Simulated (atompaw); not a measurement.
Pseudopotential generation for oxygen (O): PAW (atompaw), PBE, scalar-relativistic.

The input file (atompaw 4.2.0.5):

```
O 8
GGA-PBE scalarrelativistic loggrid 1500 logderivrange -6 5 276
2 2 0 0 0 0
2 1 2
0 0 0
c
v
v
1
1.05 0.90 0.80 0.95
y
-3.8
n
y
-0.65
n
bloechl sinc
2 1 troulliermartins
PWSCFOUT
UPFDX 0.0125d0 UPFXMIN -7.d0 UPFZMESH 8.d0
END
```

Command:

```bash
atompaw < O.input > O.log
```

Resulting log (summary file):

```
[... start of the log left out ...]
 Completed calculations for O (SC)

 Exchange-correlation type: GGA, Perdew-Burke-Ernzerhof

 Radial integration grid is logarithmic
 r0 =   9.4606701E-04 h =   7.5685361E-03   n =      1500 rmax =   8.0000000E+01

 Scalar relativistic calculation

 SCatom converged in   1 iterations
   nz     =   8.00
   delta  =       1.681273678684E-19

 Valence Electron Orbital energies:
  n  l      occupancy      energy
   2  0      2.0000000E+00 -4.2883720E+00
   2  1      2.0000000E+00 -3.1782217E+00

 Total energy
   Total                    :     -146.32751607952906
   Valence                  :      -37.48460382781885

 PAW parameters:
       lmax =            1
         rc =    1.0533104667412487
        irc =          928
   rc_shape =   0.90521799010107307
    rc_vloc =   0.80186852290033084
    rc_core =   0.95452083232980400

iter nodes cp cpmin cpmax 999 1 8.1751504E+00 8.1446186E+00 1.0000000E+02
iter nodes del 999 1 -1.0786953824161167
bsolv iter cp 1000 8.9610886465589470
iter nodes cp cpmin cpmax 1000 1 8.9610886E+00 8.1446186E+00 1.0000000E+02
iter nodes del 1000 1 -0.53894730073978536
terminating projector 1000
```

The run stopped because the iteration for the Blöchl projector did not settle.

The run took about 0.17 s on one core of a shared server CPU.
